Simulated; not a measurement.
Complexes of Au with 10 d electrons: r2SCAN-D4/def2-TZVP single points on relaxed structures, gas phase. Core potentials for Au, I, no spin–orbit coupling. Binding counts from free atoms in the multiplicity of their measured ground term, without zero-point energy. Names give formal oxidation states. A dash marks a value that wasn't run or was left out as unsound. The structures are stationary points that may keep the symmetry of their start. Remarks come from the PBE and PBE0 runs and from stability tests at other levels; not every state was tested. HOMO above LUMO (over both spins in singlets and doublets, within one spin in higher multiplets; at PBE or PBE0), or a gap under 0.15 eV within one spin, warns that the state may not be the lowest or that an electron is smeared out.

Task: Estimate the order by LUMO (eV), lowest first.
A. Au(PH3)Cl (PH3AuCl) (singlet)
B. Au(NH3)Cl (AuNClH3) (singlet)
C. Au(CO)(SMe) (C2H3AuOS) (singlet)
D. Au(CO)I (AuCIO) (singlet)
E. Au(tfac)(C3H6) (C8H10AuF3O2) (singlet)
F. Au(NCMe)F (C2H3AuFN) (singlet)
G. Au(NCMe)Cl (C2H3AuClN) (singlet)
H. Au(CO)(OMe) (C2H3AuO2) (singlet)

Result: D (-3.13), C (-3.04), H (-2.73), E (-2.33), G (-1.68), F (-1.57), A (-1.47), B (-1.24).

In full:

```tsv
species	atoms	state	geometry	HOMO (eV)	LUMO (eV)	gap (eV)	vertical IE (eV)	vertical triplet (eV)	binding per atom (eV)	point group (within 0.1 Å)	remarks
Au(NCMe)Cl (C2H3AuClN)	8	singlet	PBE0-D4/def2-SVP	-6.01	-1.68	4.34	9.05	5.08	3.95	–	gap within one spin near zero at PBE or PBE0 (+1 doublet), gap within one spin near zero at PBE or PBE0 (triplet)
Au(CO)(SMe) (C2H3AuOS)	8	singlet	PBE-D4/def2-SVP	-5.51	-3.04	2.46	8.20	3.05	4.03	Cs	–
Au(tfac)(C3H6) (C8H10AuF3O2)	24	singlet	PBE-D4/def2-SVP	-5.95	-2.33	3.62	–	–	4.43	–	gap within one spin near zero at PBE or PBE0 (+1 doublet)
Au(CO)I (AuCIO)	4	singlet	PBE0-D4/def2-SVP	-6.47	-3.13	3.34	9.28	4.18	3.95	C∞v	gap within one spin near zero at PBE or PBE0 (+1 doublet)
Au(CO)(OMe) (C2H3AuO2)	8	singlet	r2SCAN-D4/def2-SVP	-5.96	-2.73	3.24	8.92	3.90	4.13	–	–
Au(NCMe)F (C2H3AuFN)	8	singlet	PBE0-D4/def2-SVP	-6.35	-1.57	4.78	9.62	5.14	4.00	C3v	gap within one spin near zero at PBE or PBE0 (+1 doublet)
Au(NH3)Cl (AuNClH3)	6	singlet	PBE0-D4/def2-TZVP	-5.84	-1.24	4.60	9.12	4.71	2.96	C3v	gap within one spin near zero at PBE or PBE0 (+1 doublet), gap within one spin near zero at PBE or PBE0 (triplet)
Au(CO)Cl (AuCClO)	4	singlet	PBE-D4/def2-TZVP	-7.37	-3.16	4.20	10.57	4.86	4.16	C∞v	gap within one spin near zero at PBE or PBE0 (+1 doublet), gap within one spin near zero at PBE or PBE0 (triplet)
Au(CO)Br (AuCBrO)	4	singlet	r2SCAN-D4/def2-SVP	-6.99	-3.17	3.82	10.06	4.62	4.07	C∞v	gap within one spin near zero at PBE or PBE0 (+1 doublet), gap within one spin near zero at PBE or PBE0 (triplet)
Au(PH3)Cl (PH3AuCl)	6	singlet	PBE-D4/def2-TZVP	-6.47	-1.47	5.00	9.59	5.42	2.66	C3v	gap within one spin near zero at PBE or PBE0 (+1 doublet), gap within one spin near zero at PBE or PBE0 (triplet)
```

The gap (eV) runs from 2.46 (Au(CO)(SMe)) to 5.00 (Au(PH3)Cl). The vertical IE (eV) runs from 8.20 (Au(CO)(SMe)) to 10.57 (Au(CO)Cl). The vertical triplet (eV) runs from 3.05 (Au(CO)(SMe)) to 5.42 (Au(PH3)Cl).

Wall time of the runs, where recorded: PBE0-D4/def2-TZVP single point (10 runs, 4 to 24 atoms), 0.85 to 37 s each on 2 to 6 threads; PBE-D4/def2-TZVP relaxation (2 runs, 4 to 6 atoms), 3.7 to 4.2 s each on 4 threads; PBE0-D4/def2-TZVP relaxation (6 atoms), 4.1 s on 4 threads; PBE0-D4/def2-SVP relaxation (3 runs, 4 to 8 atoms), 7.5 to 19 s each on 2 to 4 threads; r2SCAN-D4/def2-TZVP single point (28 runs, 4 to 24 atoms), 1.3 to 74 s each on 2 to 6 threads; r2SCAN-D4/def2-SVP relaxation (2 runs, 4 to 8 atoms), 17 s each on 4 threads; PBE-D4/def2-SVP relaxation (2 runs, 8 to 24 atoms), 26 to 28 s each on 2 to 6 threads. They ran on various AMD EPYC, Arm Neoverse and Intel Xeon processors. Launch command of the longest: `dft run in.yaml --threads 2 --pin off --events-out ev --progress --plain --max-ram 4352MiB`. The times give a sense of scale, and aren't a controlled comparison. The hosts were shared, and the program was a development build.
